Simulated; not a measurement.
Program: an electronic-structure code. Geometries: PBE0-D4/def2-TZVP. ΔE: electronic, gas phase. CCSD(T)/CBS adds triple-zeta CCSD(T) − MP2 to the extrapolated MP2 energy (def2 sets, frozen cores). DFT in def2-TZVPP. Elements past krypton have def2 core potentials. For Sb outer-core shells are correlated without core-valence functions, which leaves a few kJ/mol of doubt a bond. One conformer a species, not always the lowest.

Reaction (formal exchange of groups at the Sb–C bond): `[CH3][Sb]([CH3])[SH]` + `CSC(F)[SiH3]` → `[CH3][Sb]([SiH3])[SH]` + `CSC(C)F`

| level | ΔE (kcal/mol) |
| --- | --- |
| PBE-D4 | -9.5 |
| ωB97M-V | -8.1 |
| HF/def2-TZVPP | -9.1 |
| CCSD(T)/def2-TZVPP | -8.1 |
| HF/def2-QZVPP | -8.8 |
| MP2/def2-QZVPP | -7.5 |
| MP2/CBS(def2) | -7.5 |
| CCSD/CBS(def2) | -8.1 |

**Question.** What does CCSD(T)/CBS give? (An estimate is asked.)

**Answer.** Computed: -8.0 kcal/mol. The listed levels differ from it by -1.5, -0.1, -1.1, -0.1, -0.8, 0.5, 0.5, -0.1 kcal/mol.

Largest T1 diagnostic among the species: 0.013.

In def2-TZVPP, CCSD(T) changes the Hartree–Fock value by +1.0 kcal/mol (the triples alone add +0.1 kcal/mol) and MP2 changes it by +1.4 kcal/mol. From PBE to PBE0 (25 % exact exchange), in def2-TZVPP and without D4, ΔE moves by −0.8 kcal/mol.

CCSD(T)/CBS has its own doubt, a few kJ/mol and more with outer-core shells, so smaller differences from it don't rank the levels.

Wall times of runs on species here (11 to 12 atoms): PBE-D4/def2-TZVPP single point (4 runs), 2.2 to 3 s each; wB97M-V/def2-TZVPP single point (4 runs), 10 to 14 s each; MP2/def2-QZVPP single point (4 runs), 21 to 28 s each; CCSD(T)/def2-TZVPP single point (4 runs), 2.6 to 4 min each. They ran on 4 threads of Arm Neoverse V1 or Arm Neoverse V2. The hosts were shared, so the times are rough. The program was a development build.
